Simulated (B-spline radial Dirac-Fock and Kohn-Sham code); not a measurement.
ΔSCF core binding energies without Breit or QED terms, calculated with a radial atomic solver.

A sound run for the free dubnium atom in the configuration [Rn] 5f14 6d3 7s2 (predicted ground configuration): The ground state converged in 12 iterations, with total energy -39698.12871 Ha, virial ratio 1.74837 and highest orbital energy -6.09 eV. ΔSCF binding energies: K (1s) 161916.1 eV, L3 (2p3/2) 23487.7 eV, M5 (3d5/2) 5169.0 eV.

A second run, with one unsound setting: The ground state converged in 11 iterations, with total energy -38828.67954 Ha, virial ratio 1.78550 and highest orbital energy -5.88 eV. ΔSCF binding energies: K (1s) 163300.1 eV, L3 (2p3/2) 24538.6 eV, M5 (3d5/2) 5953.9 eV.

```
iter   energy (Ha)        error
   1   -38788.15149596  1.40e+01
   2   -38824.92978732  1.66e+00
   3   -38828.23443301  5.34e-01
   4   -38828.61561790  1.79e-01
   5   -38828.67454911  6.47e-02
   6   -38828.67932737  4.13e-03
   7   -38828.67950917  1.45e-03
   8   -38828.67953519  1.34e-04
   9   -38828.67953578  2.35e-05
  11   -38828.67953579  4.36e-07
```

Q: Which fault fits the second run best?
A. mesh too coarse
B. unbound anion
C. overfilled shell
D. tolerance below the noise

A: A. The input had h = 0.9: h is too large to resolve the orbitals.
